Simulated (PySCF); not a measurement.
# Vertical excitation energies

C10H9F.
Structure used (PBE0-D3(BJ)/def2-SVP), in Å, numbered top down from 1:
```xyz
20
C10H9F angstrom
F     -3.0416    2.3331    0.0021
C     -2.0619    1.4728   -0.2759
C     -0.7801    1.7827   -0.0466
C      0.2780    0.8535   -0.4394
C      1.6182    1.2536   -0.5019
C      2.6094    0.3645   -0.9106
C      2.2701   -0.9397   -1.2625
C      0.9379   -1.3509   -1.1929
C     -0.0622   -0.4734   -0.7827
C     -1.4933   -0.9114   -0.6069
C     -2.4945    0.1967   -0.9143
H     -0.5232    2.7562    0.3756
H      1.8805    2.2804   -0.2340
H      3.6503    0.6935   -0.9582
H      3.0419   -1.6409   -1.5885
H      0.6714   -2.3783   -1.4579
H     -1.6254   -1.2169    0.4484
H     -1.7028   -1.8019   -1.2176
H     -3.4997   -0.0678   -0.5527
H     -2.5843    0.3582   -2.0054
```

Computed with TDDFT CAM-B3LYP/def2-SVPD, vertical, gas phase, core orbitals frozen in the response (PySCF 2.14.0, density-fitted response routines).

| state | E (eV) | ν̃ (cm⁻¹) | f | main configurations (H = HOMO, L = LUMO) |
| --- | --- | --- | --- | --- |
| S1 | 4.85 | 39120 | 0.176 | H→L (84%), H→L+1 (11%) |
| S2 | 4.96 | 40000 | 0.046 | H→L+1 (50%), H-1→L (35%), H→L (10%) |
| S3 | 6.11 | 49290 | 0.319 | H-1→L (43%), H→L+1 (32%), H→L+2 (16%) |
| S4 | 6.16 | 49670 | 0.022 | H→L+2 (67%), H-1→L (10%) |
| S5 | 6.42 | 51800 | 0.377 | H-1→L+1 (72%) |
| S6 | 6.65 | 53630 | 0.014 | H→L+3 (82%) |
| S7 | 6.78 | 54650 | 0.0061 | H→L+4 (79%) |
| S8 | 7.05 | 56860 | 0.018 | H→L+5 (39%), H-1→L+2 (24%), H-2→L (15%) |
| S9 | 7.13 | 57510 | 0.017 | H-1→L+2 (45%), H-1→L+3 (13%), H→L+5 (13%) |
| S10 | 7.19 | 57960 | 0.014 | H→L+6 (58%), H→L+5 (10%) |

Triplets (Tamm–Dancoff): T1 3.17 eV, H→L (87%); T2 4.31 eV, H→L+1 (38%), H-1→L+1 (30%), H-1→L (14%); T3 4.41 eV, H→L+1 (37%), H-1→L+1 (36%); T4 4.75 eV, H-1→L (50%), H-1→L+1 (14%), H→L+1 (10%).

The lowest singlet lies at 4.85 eV (256 nm, ultraviolet) and is strong; its leading configuration is HOMO→LUMO (84%). The most intense listed level is S5 at 6.42 eV (193 nm, f = 0.377), 1.57 eV above S1. Löwdin shares by element: HOMO carbon 57% or more (atoms not listed hold the other 43%); LUMO carbon 54% or more (atoms not listed hold the other 46%). Weighted by f, the mean energy of these states is 6.02 eV. Orbital energies (eV): HOMO-3 -10.84, HOMO-2 -9.84, HOMO-1 -8.41, HOMO -7.41, LUMO 0.16, LUMO+1 0.76, LUMO+2 1.35. The oscillator strengths of these states sum to 1.009; summed over the whole spectrum of an exact calculation they would give the number of electrons, 78 (Thomas–Reiche–Kuhn). The window holds the lowest 10 singlets.

One conformer stands for the species.

The TDDFT CAM-B3LYP/def2-SVPD run behind this (20 atoms in its input) took 62 s (wall time) on 2 threads of Intel Xeon Platinum 8488C, with a peak memory of 1.9 GiB. The host was shared, so the time is rough.
